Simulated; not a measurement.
At+, configuration [Hg] 6p4.

Method: scalar-relativistic Kohn-Sham, MS2 meta-GGA, spin-polarised, spherical densities, finite nucleus; open shells are filled with parallel spins first (spin-orbit coupling, left out, can overturn this in heavy ions); meta-GGA in the generalised Kohn-Sham scheme; Fermi nuclear charge, rms radius 5.5391 fm; computed with a radial shooting solver on a logarithmic mesh with Libxc functionals.

Energy parts (eV):
| part | energy |
|---|---|
| total | -622026.90 |
| kinetic | 710188.60 |
| electron-nucleus | -1557534.43 |
| Hartree | 236458.35 |
| exchange-correlation | -11139.43 |

Orbitals (lengths in bohr, moments of r in powers of bohr):
orbital  occ.  eigenvalue (eV)   <1/r>
1s up       1        -95927.94   107.2
1s down     1        -95927.90   107.2
2s up       1        -17410.12   25.23
2s down     1        -17410.11   25.23
2p up       3        -14806.49   21.86
2p down     3        -14806.46   21.86
3s up       1        -4260.134   9.344
3s down     1        -4260.102   9.344
3p up       3        -3519.485   8.374
3p down     3        -3519.451   8.374
3d up       5        -2798.348   7.831
3d down     5        -2798.317   7.831
4s up       1        -1013.802   4.037
4s down     1        -1013.770   4.037
4p up       3        -770.7338   3.613
4p down     3        -770.7028   3.613
4d up       5        -499.5328   3.255
4d down     5        -499.4904   3.256
4f up       7        -203.7625   2.882
4f down     7        -203.7018   2.882
5s up       1        -196.0934   1.732
5s down     1        -196.0484   1.731
5p up       3        -126.5534   1.494
5p down     3        -126.5449   1.493
5d up       5         -48.8223   1.169
5d down     5         -48.6577   1.174
6s up       1         -28.5693  0.6579
6s down     1         -26.9753  0.6705
6p up       3         -15.3406  0.5138
6p down     1         -13.6268  0.5094

The highest occupied level is 6p down at -13.627 eV. For comparison, the ionisation energy in NIST's Atomic Spectra Database is 17.88 eV (semi-empirical). In exact Kohn-Sham theory the highest level is minus the ionisation energy, but local and semilocal functionals leave it too shallow, through self-interaction and a potential that decays too fast; potentials with the right tail come closer. Summed over all electrons, <r^2> = 63.67 bohr^2, which gives a Langevin (diamagnetic) susceptibility term of -50.4 x 10^-6 cm^3/mol. The spin density at the nucleus is -18.99 e/bohr^3 (1s -0.56, 2s 0.42, 3s 0.95, 4s 1.15, 5s 4.49, 6s -25.44). The density falls to 0.001 e/bohr^3 at r = 4.30 bohr. Spin moment in Bohr magnetons: 2.

Run time: the run behind this needed 0.37 s (wall time) on one thread (processor not recorded).
